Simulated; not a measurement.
A set of 12 reactions (ligand exchange), with CCSD(T)/CBS values in kJ/mol:

```
                                                                                     reaction      ΔE
`[SiH3]C[O][AlH][SiH3]` + `[OH][SnH]([F])[F]` → `[F][SnH]([F])[O][SiH3]` + `[AlH2][O]C[SiH3]`   -92.4
                                 `[F][Hf]([F])([F])[Cl]` + HI → `[F][Hf]([F])([Cl])[I]` + H–F    23.6
                                        `C[Si](O)(O)[SiH3]` + NH₃ → `C[Si](N)(O)[SiH3]` + H₂O    39.5
                                           `[SiH3]B[SiH2]Cl` + HCl → `[SiH3]BCl` + `[SiH3]Cl`  -107.1
              `[AlH2][O][GaH2]` + `N[SiH2]O[SiH3]` → `[AlH2][NH][SiH2]O[SiH3]` + `[OH][GaH2]`    45.0
                                        `CO[SiH](O)F` + `O[SiH3]` → `CO[SiH](O)O[SiH3]` + H–F    22.3
                                                                 `O=BF` + HCl → `O=BCl` + H–F    29.0
                   `N[Si@H](F)S[Si@@H](N)Cl` + `O[SiH3]` → `N[SiH](Cl)O[SiH3]` + `N[SiH](F)S`   -63.5
                                      `C[O][Ga]([OH])[SH]` + H₂S → `C[O][Ga]([SH])[SH]` + H₂O   -36.8
                                `FC(F)(F)[O][GeH2][Cl]` + H–F → `[F][GeH2][Cl]` + `OC(F)(F)F`   -20.6
                                                `CC[Si]S` + `O[SiH3]` → `[SiH3]O[Si]S` + `CC`  -152.2
                          `O[SiH2]O[SiH](O)O` + `C[SiH2]N` → `C[SiH2]N[SiH](O)O` + `O[SiH2]O`    55.6
```

Program: an electronic-structure code. Geometries: PBE0-D4/def2-TZVP. ΔE: electronic, gas phase. CBS: MP2 limit from def2 TZ/QZ plus the TZ coupled-cluster correction, frozen cores. Small cases extrapolate CCSD(T) itself. DFT in def2-TZVPP. B3LYP here is the variant with VWN-RPA as its local correlation; programs differ in this. def2 core potentials past Kr. For Ga, Ge, Hf, I, Sn outer-core shells are correlated without core-valence functions, which leaves a few kJ/mol of doubt a bond. Scalar relativity is left out up to krypton. One conformer a species, not always the lowest.

(1) Give the mean, mean absolute and largest difference (level minus CCSD(T)/CBS, kJ/mol) for: PBE-D4, r2SCAN-D4, PBE0-D4, B3LYP-D4, PBE, r2SCAN, PBE0, HF/def2-TZVPP, CCSD/def2-TZVPP, HF/def2-QZVPP, MP2/def2-QZVPP, SCS-MP2/def2-QZVPP, HF/CBS(def2), MP2/CBS(def2). (Best estimate.)

The largest T1 diagnostic in the set is 0.016, for `O=BCl` (customary mark 0.02).

CCSD(T)/CBS is a level of theory with its own doubt, and the functionals carry their triple-zeta basis error, so these figures describe this set and don't rank the functionals.

## Answers

(1) Computed: 
```
             level  mean  mean absolute  largest
            PBE-D4   4.4            8.7     32.5
         r2SCAN-D4   2.7            4.8     12.9
           PBE0-D4   2.5            5.6     22.1
          B3LYP-D4   1.8            4.3     15.4
               PBE   4.6            8.7     31.4
            r2SCAN   2.7            5.4     13.8
              PBE0   2.7            5.7     20.8
     HF/def2-TZVPP  -1.5           15.9    -30.3
   CCSD/def2-TZVPP   0.9            3.9     -8.0
     HF/def2-QZVPP  -1.8           17.0    -33.5
    MP2/def2-QZVPP  -2.6            3.7     -9.9
SCS-MP2/def2-QZVPP  -1.7            4.4    -14.6
      HF/CBS(def2)  -1.8           17.2    -33.9
     MP2/CBS(def2)  -2.8            4.4    -12.1
```

Wall-clock times of runs on species here (2 to 15 atoms): PBE-D4/def2-TZVPP single point (41 runs), 0.2 to 16 s each on 2 to 4 threads, plus one NVIDIA H100 GPU for 8 of the runs; B3LYP-D4/def2-TZVPP single point (41 runs), 0.25 to 14 s each on 2 to 4 threads, plus one NVIDIA H100 GPU for 8 of the runs; r2SCAN-D4/def2-TZVPP single point (41 runs), 0.45 to 18 s each on 2 to 4 threads, plus one NVIDIA H100 GPU for 8 of the runs; MP2/def2-QZVPP single point (27 runs), 3.9 to 55 s each on 2 to 4 threads, plus one NVIDIA H100 GPU for 10 of the runs; CCSD(T)/def2-TZVPP single point (41 runs), 0.25 s to 18 min each on 2 to 4 threads, plus one NVIDIA H100 GPU for 13 of the runs; PBE0-D4/def2-TZVP vibrational analysis (31 runs), 0.8 s to 6.8 min each on 2 to 4 threads, plus one NVIDIA H100 GPU for one of the runs. They ran on various AMD EPYC, Arm Neoverse and Intel Xeon processors (where recorded). Some hosts and some GPUs were shared, and the program was a development build.
